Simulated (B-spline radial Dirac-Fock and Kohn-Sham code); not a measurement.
**Auger decay of the 3d3/2 hole in Cf**

System: the Cf atom, 1s2 2s2 2p6 3s2 3p6 3d10 4s2 4p6 4d10 4f14 5s2 5p6 5d10 5f10 6s2 6p6 7s2.

Method: independent-particle rates on relativistic LDA orbitals of the hole state (multipoles up to L = 3, Coulomb Auger matrix elements, transition energies from Dirac-Fock). Computed with a radial atomic solver. Kinetic energies are configuration averages from the vacuum level; the two-hole energies are estimated from single-hole states.

```csv
transition,kinetic energy (eV),width (meV),share (%)
M4-M5O4,72.09,202,4.7
M4-M5O6,214.6,153,3.6
M4-N1N4,1629.4,115,2.7
M4-N2N4,1825.0,104,2.4
M4-N1N6,2085.0,73.7,1.7
M4-N3N4,2154.7,193,4.5
M4-N2N6,2277.4,60.4,1.4
M4-N4N4,2455.1,182,4.3
M4-N4N5,2514.6,353,8.3
M4-N4N6,2915.1,229,5.4
M4-N4N7,2927.3,267,6.2
M4-N5N6,2971.9,277,6.5
M4-N4O4,3326.7,62.6,1.5
M4-N4O5,3339.0,71.2,1.7
M4-N6N6,3369.1,275,6.4
M4-N6N7,3383.9,784,18.3
```

The listed channels hold 80 % of the non-radiative rate. Summed by principal shells, of 4.28 eV in all: MNN 71.6 %, MNO 17.0 %, MMO 9.4 %, MOO 1.1 %, MNP 0.6 %, MMP 0.2 %.
